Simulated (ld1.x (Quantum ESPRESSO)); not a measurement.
**LDA (PZ) TM dataset for Cm (Z = 96), fully relativistic all-electron reference.**

ld1.x (Quantum ESPRESSO) 7.5 input, shortened:

```
&input
   title='Cm', zed=96., rel=2, dft='PZ', iswitch=3,
   config='[Rn] 5f7 6d1 7s1.5 7p0.5', rel_dist='average'
 /
 &inputp
   pseudotype=2, tm=.true., lloc=0,
   nlcc=.true., new_core_ps=.true.
 /
4
6P  2  1   6.00   0.00  2.25  2.25  0.0
6D  3  2   1.00   0.00  3.55  3.55  0.0
5F  4  3   7.00   0.00  1.65  1.65  0.0
6S  1  0   2.00   0.00  2.20  2.20  0.0
 &test
   configts(1)='5f7 6s2 6p6 6d1 7s1.5 7p0.5'
 /
```

Open shells are filled in proportion to 2j + 1 (rel_dist='average').

Occupied shells without a wave of their own: 7p, 7s. They enter only through the test configuration that unscreens the potential, and ld1.x also counts them in the model core charge.

All-electron outer shells of the reference configuration (LDA (PZ), scalar-relativistic, ld1.x):

```csv
shell,level (eV),outermost node (bohr),outermost maximum (bohr)
5p,-248.23,0.38,0.65
5d,-121.84,0.40,0.73
6s,-57.10,0.71,1.23
6p,-26.91,0.82,1.49
5f,-7.73,0.40,0.91
7s,-5.24,1.60,3.19
6d,-2.81,0.98,2.25
7p,-1.58,2.05,4.70
```

Task: Does the generator finish with these settings?

Result: No. ld1.x (Quantum ESPRESSO) 7.5 stopped with "run_pseudo: Errors in PS-KS equation": the pseudo-atom solver did not find the valence states with the expected number of nodes, which is the usual sign of a ghost state. Before that it printed "Warning: n=3, l=1 expected 1 nodes, found 2".

The calculation behind this lasted 1.3 s of wall time on one thread (processor not recorded).
